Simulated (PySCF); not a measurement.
A table of computed properties in which two entries of one column were swapped by mistake.

```csv
no.,species (SMILES),level of the electronic properties,HOMO energy,HOMO–LUMO gap,dipole moment,smallest rotational constant
1,C=C(OC)C(C)C,PBE0/pcSseg-1,-6.55 eV,7.73 eV,0.77 D,0.515 GHz
2,FC(F)C(F)(F)[Si@@H]1C[SiH2][SiH2]1,PBE0/pcSseg-1,-7.89 eV,6.81 eV,1.05 D,1.690 GHz
3,C#C[C@](C)(Cl)[SiH2]C,B3LYP/def2-SVPD,-7.45 eV,6.69 eV,1.63 D,1.295 GHz
4,C=Nc1ccsc1,CAM-B3LYP/def2-SVPD,-7.80 eV,7.64 eV,1.19 D,1.289 GHz
5,Cc1coc(F)p1,CAM-B3LYP/def2-SVPD,-8.05 eV,8.24 eV,2.55 D,1.325 GHz
6,C=CCOCCC,CAM-B3LYP/def2-SVPD,-8.76 eV,10.09 eV,1.17 D,0.839 GHz
```

Geometries and rotational constants: GFN2-xTB. Each SMILES stands for a single optimised conformer of the isolated species, non-relativistic unless stated; the electronic structure was computed with PySCF and density fitting.

Dipoles, sizes and rotational constants follow the conformer. The torsions of the flexible species, by atom-mapped SMILES:
- `[CH2:1]=[C:2]([O:3][CH3:4])[CH:5]([CH3:6])[CH3:7]`: C1–C2–O3–C4 0°, C1–C2–C5–C6 119°
- `[F:1][CH:2]([F:3])[C:4]([F:5])([F:6])[Si@@H:7]1[CH2:8][SiH2:9][SiH2:10]1`: F1–C2–C4–F5 -69°, C2–C4–Si7–C8 177°
- `[CH:1]#[C:2][C@:3]([CH3:4])([Cl:5])[SiH2:6][CH3:7]`: C2–C3–Si6–C7 55°
- `[CH2:1]=[N:2][c:3]1[cH:4][cH:5][s:6][cH:7]1`: C1–N2–C3–C4 148°
- `[CH2:1]=[CH:2][CH2:3][O:4][CH2:5][CH2:6][CH3:7]`: C1–C2–C3–O4 137°, C2–C3–O4–C5 179°, C3–O4–C5–C6 177°, O4–C5–C6–C7 -178°

Task: Which two entries changed places?

Result: The smallest rotational constant of rows 2 and 1. The true values are 0.515 GHz for `FC(F)C(F)(F)[Si@@H]1C[SiH2][SiH2]1` (18 atoms, 104 electrons) and 1.690 GHz for `C=C(OC)C(C)C` (19 atoms, 56 electrons), the smallest and the largest in that column.

Task: Restore the column in rising order.

Result: row 2: 0.515 GHz, row 6: 0.839 GHz, row 4: 1.289 GHz, row 3: 1.295 GHz, row 5: 1.325 GHz, row 1: 1.690 GHz.

Task: Give the restored column in cm⁻¹.

Result: row 1: 0.0564 cm⁻¹, row 2: 0.0172 cm⁻¹, row 3: 0.0432 cm⁻¹, row 4: 0.0430 cm⁻¹, row 5: 0.0442 cm⁻¹, row 6: 0.0280 cm⁻¹.

Wall times: TDDFT CAM-B3LYP/def2-SVPD (3 runs, 11 to 19 atoms), 26 to 57 s each; PBE0/pcSseg-1 NMR shielding (2 runs, 18 to 19 atoms), 19 s to 1.8 min each; TDDFT B3LYP/def2-SVPD (16 atoms), 78 s. They ran on one thread of various Arm Neoverse processors (where recorded). Each time covers all that its run computed. Some hosts were shared with other jobs, which can slow a run.
